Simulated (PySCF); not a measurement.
C3H12AsIn, triplet, at the geometry of the source list (a higher spin typed on purpose: for a closed-shell molecule this is an excited state) (all electrons, no relativity); BLYP/3-21G in PySCF.

Here is a job for PySCF.
```python
from pyscf import gto, scf, dft

mol = gto.M(
    atom='''
In    0.06800000    0.43760000    0.80770000
C     2.29200000    0.47700000    0.60500000
H     2.70570000   -0.51210000    0.79990000
H     2.74940000    1.18710000    1.29310000
H     2.54790000    0.77200000   -0.41210000
C    -0.95010000   -1.25880000    1.85050000
H    -1.33480000   -1.93960000    1.09290000
H    -1.78440000   -0.91460000    2.46100000
H    -0.25290000   -1.80350000    2.48470000
C    -1.15000000    2.10770000   -0.04720000
H    -1.97940000    2.37910000    0.60560000
H    -1.55730000    1.77670000   -1.00210000
H    -0.53670000    2.99090000   -0.21900000
As   -0.14720000   -1.12860000   -1.99380000
H     0.74230000   -2.21150000   -2.52250000
H    -0.07770000   -0.45570000   -3.32970000
H    -1.33480000   -1.90360000   -2.47380000
''',
    basis='3-21g',
    spin=2,
    verbose=4,
)

mf = dft.UKS(mol)
mf.xc = 'blyp'
mf.kernel()
mf.analyze()
```

What the program printed (banner, timings and long lists left out):

```
PySCF version 2.14.0

[INPUT] verbose = 4
[INPUT] num. atoms = 17
[INPUT] num. electrons = 112
[INPUT] charge = 0
[INPUT] spin (= nelec alpha-beta = 2S) = 2
[INPUT] symmetry False subgroup None
[INPUT] Mole.unit = angstrom
[INPUT] Symbol           X                Y                Z      unit          X                Y                Z       unit  Magmom
[...]
nuclear repulsion = 799.165430432868
number of shells = 62
number of NR pGTOs = 216
number of NR cGTOs = 104
basis = 3-21g
ecp = {}

******** <class 'pyscf.dft.uks.UKS'> ********
method = UKS
initial guess = minao
damping factor = 0
level_shift factor = 0
DIIS = <class 'pyscf.scf.diis.CDIIS'>
diis_start_cycle = 1
diis_space = 8
diis_damp = 0
SCF conv_tol = 1e-09
SCF conv_tol_grad = None
SCF max_cycles = 50
direct_scf = True
direct_scf_tol = 1e-13
number electrons alpha = 57  beta = 55
XC library pyscf.dft.libxc version 7.1.2
    S. Lehtola, C. Steigemann, M. J. T. Oliveira, and M. A. L. Marques,  SoftwareX 7, 1–5 (2018)
XC functionals = blyp
    A. D. Becke,  Phys. Rev. A 38, 3098 (1988)
    C. Lee, W. Yang, and R. G. Parr,  Phys. Rev. B 37, 785 (1988)
    B. Miehlich, A. Savin, H. Stoll, and H. Preuss,  Chem. Phys. Lett. 157, 200 (1989)
radial grids:
    Treutler-Ahlrichs [JCP 102, 346 (1995); DOI:10.1063/1.469408] (M4) radial grids

becke partition: Becke, JCP 88, 2547 (1988); DOI:10.1063/1.454033
pruning grids: <function nwchem_prune>
grids dens level: 3
symmetrized grids: False
atomic radii adjust function: <function treutler_atomic_radii_adjust>
small_rho_cutoff = 0
Set gradient conv threshold to 3.16228e-05
tot grids = 202352
init E= -8049.19803017622

cycle= 1 E= -8062.8257877097  delta_E= -13.6  |g|= 0.464  |ddm|=  2.8

cycle= 2 E= -8062.34681779401  delta_E= 0.479  |g|= 0.851  |ddm|= 3.61

cycle= 3 E= -8062.88785893326  delta_E= -0.541  |g|= 0.293  |ddm|= 3.51

cycle= 4 E= -8062.90184216028  delta_E= -0.014  |g|= 0.262  |ddm|=  1.1

cycle= 5 E= -8062.82580115049  delta_E= 0.076  |g|= 0.247  |ddm|=  3.2

cycle= 6 E= -8062.92989889135  delta_E= -0.104  |g|= 0.184  |ddm|= 3.18

cycle= 7 E= -8062.93045660381  delta_E= -0.000558  |g|= 0.178  |ddm|= 0.956

cycle= 8 E= -8062.94121529959  delta_E= -0.0108  |g|= 0.136  |ddm|= 0.951

cycle= 9 E= -8062.93954314922  delta_E= 0.00167  |g|= 0.146  |ddm|= 0.942

cycle= 10 E= -8062.94235061263  delta_E= -0.00281  |g|= 0.136  |ddm|= 0.0708

cycle= 11 E= -8062.94120275154  delta_E= 0.00115  |g|= 0.139  |ddm|= 0.527

cycle= 12 E= -8062.94026300806  delta_E= 0.00094  |g|= 0.146  |ddm|= 0.937

cycle= 13 E= -8062.9453841239  delta_E= -0.00512  |g|= 0.124  |ddm|= 0.424

cycle= 14 E= -8062.94539265508  delta_E= -8.53e-06  |g|= 0.123  |ddm|= 0.068

cycle= 15 E= -8062.93926662829  delta_E= 0.00613  |g|= 0.146  |ddm|= 0.844

cycle= 16 E= -8062.93889066632  delta_E= 0.000376  |g|= 0.148  |ddm|= 0.258

cycle= 17 E= -8062.93869142164  delta_E= 0.000199  |g|= 0.149  |ddm|= 0.0158

cycle= 18 E= -8062.9419539208  delta_E= -0.00326  |g|= 0.136  |ddm|= 0.0667

cycle= 19 E= -8062.94427485368  delta_E= -0.00232  |g|= 0.126  |ddm|= 0.715

cycle= 20 E= -8062.94469544033  delta_E= -0.000421  |g|= 0.129  |ddm|= 0.939

cycle= 21 E= -8062.94481629674  delta_E= -0.000121  |g|= 0.129  |ddm|= 0.806

cycle= 22 E= -8062.94025639765  delta_E= 0.00456  |g|= 0.146  |ddm|= 0.138

cycle= 23 E= -8062.93722668572  delta_E= 0.00303  |g|= 0.157  |ddm|= 0.949

cycle= 24 E= -8062.93166144569  delta_E= 0.00557  |g|= 0.176  |ddm|= 0.107

cycle= 25 E= -8062.9366249041  delta_E= -0.00496  |g|= 0.158  |ddm|= 0.0703

cycle= 26 E= -8062.94597035142  delta_E= -0.00935  |g|= 0.124  |ddm|= 0.942

cycle= 27 E= -8062.9438224536  delta_E= 0.00215  |g|= 0.131  |ddm|= 0.142

cycle= 28 E= -8062.94103650075  delta_E= 0.00279  |g|= 0.141  |ddm|= 0.471

cycle= 29 E= -8062.94011245606  delta_E= 0.000924  |g|= 0.145  |ddm|= 0.296

cycle= 30 E= -8062.93028354151  delta_E= 0.00983  |g|= 0.178  |ddm|= 0.774

cycle= 31 E= -8062.92906324616  delta_E= 0.00122  |g|= 0.182  |ddm|= 0.0242

[...]
SCF not converged.
Total Energy =                       -8062.935737467129002
[...]
spin_pop of  5 C 2s        0.04378
spin_pop of  5 C 3s        0.00094
spin_pop of  5 C 2px       0.11333
spin_pop of  5 C 2py       0.30707
spin_pop of  5 C 2pz       0.08927
spin_pop of  5 C 3px       0.00007
spin_pop of  5 C 3py       0.00018
spin_pop of  5 C 3pz       0.00044
spin_pop of  6 H 1s        0.02881
spin_pop of  6 H 2s        0.00151
spin_pop of  7 H 1s        0.00455
spin_pop of  7 H 2s        0.00033
spin_pop of  8 H 1s        0.00275
spin_pop of  8 H 2s        0.00034
spin_pop of  9 C 1s       -0.00001
spin_pop of  9 C 2s        0.02480
spin_pop of  9 C 3s        0.00059
spin_pop of  9 C 2px       0.02581
spin_pop of  9 C 2py       0.06261
spin_pop of  9 C 2pz       0.02661
spin_pop of  9 C 3px      -0.00007
spin_pop of  9 C 3py       0.00013
spin_pop of  9 C 3pz       0.00003
spin_pop of  10 H 1s       -0.00804
spin_pop of  10 H 2s        0.00031
spin_pop of  11 H 1s        0.01371
spin_pop of  11 H 2s        0.00159
spin_pop of  12 H 1s       -0.00037
spin_pop of  12 H 2s        0.00038
spin_pop of  13 As 1s        0.00000
spin_pop of  13 As 2s        0.00000
spin_pop of  13 As 3s        0.00000
spin_pop of  13 As 4s        0.03474
spin_pop of  13 As 5s        0.00258
spin_pop of  13 As 2px       0.00000
spin_pop of  13 As 2py       0.00000
spin_pop of  13 As 2pz       0.00000
spin_pop of  13 As 3px      -0.00000
spin_pop of  13 As 3py      -0.00000
spin_pop of  13 As 3pz      -0.00000
spin_pop of  13 As 4px       0.00054
spin_pop of  13 As 4py      -0.00217
spin_pop of  13 As 4pz       0.00245
spin_pop of  13 As 5px       0.00035
spin_pop of  13 As 5py       0.00077
spin_pop of  13 As 5pz       0.00376
spin_pop of  13 As 3dxy      0.00002
spin_pop of  13 As 3dyz      0.00003
spin_pop of  13 As 3dz^2     0.00000
spin_pop of  13 As 3dxz      0.00001
spin_pop of  13 As 3dx2-y2    0.00000
spin_pop of  14 H 1s        0.00169
spin_pop of  14 H 2s        0.00012
spin_pop of  15 H 1s        0.00239
spin_pop of  15 H 2s        0.00008
spin_pop of  16 H 1s        0.02317
spin_pop of  16 H 2s        0.00139
 ** Mulliken Spin Density (per atom)  **
spin density of  0 In =      0.96090
spin density of  1 C =      0.21678
spin density of  2 H =     -0.00377
spin density of  3 H =      0.00004
spin density of  4 H =      0.01266
spin density of  5 C =      0.55508
spin density of  6 H =      0.03033
spin density of  7 H =      0.00489
spin density of  8 H =      0.00308
spin density of  9 C =      0.14049
spin density of  10 H =     -0.00773
spin density of  11 H =      0.01530
spin density of  12 H =      0.00001
spin density of  13 As =      0.04308
spin density of  14 H =      0.00181
spin density of  15 H =      0.00247
spin density of  16 H =      0.02457
 ** Mulliken pop alpha/beta on meta-lowdin orthogonal AOs **
 ** Mulliken pop       alpha | beta **
In total            57.00000 | 55.00000
 ** Mulliken atomic charges   ( Nelec_alpha | Nelec_beta ) **
charge of  0In =      0.15157  (    24.90466     23.94376 )
charge of  1C =     -0.49994  (     3.35836      3.14158 )
charge of  2H =      0.10268  (     0.44678      0.45055 )
charge of  3H =      0.12592  (     0.43706      0.43702 )
charge of  4H =      0.10647  (     0.45310      0.44043 )
charge of  5C =     -0.11973  (     3.33741      2.78232 )
charge of  6H =      0.09690  (     0.46672      0.43639 )
charge of  7H =      0.12392  (     0.44048      0.43560 )
charge of  8H =      0.11710  (     0.44299      0.43991 )
charge of  9C =     -0.61191  (     3.37620      3.23571 )
charge of  10H =      0.11886  (     0.43670      0.44443 )
charge of  11H =      0.08761  (     0.46385      0.44855 )
charge of  12H =      0.12293  (     0.43854      0.43853 )
charge of  13As =      0.13715  (    16.45297     16.40989 )
charge of  14H =     -0.01847  (     0.51014      0.50833 )
charge of  15H =     -0.01157  (     0.50702      0.50455 )
charge of  16H =     -0.02948  (     0.52702      0.50246 )
Dipole moment(X, Y, Z, Debye): -1.40847, -5.67027, -1.26542
```

Convergence was not reached.
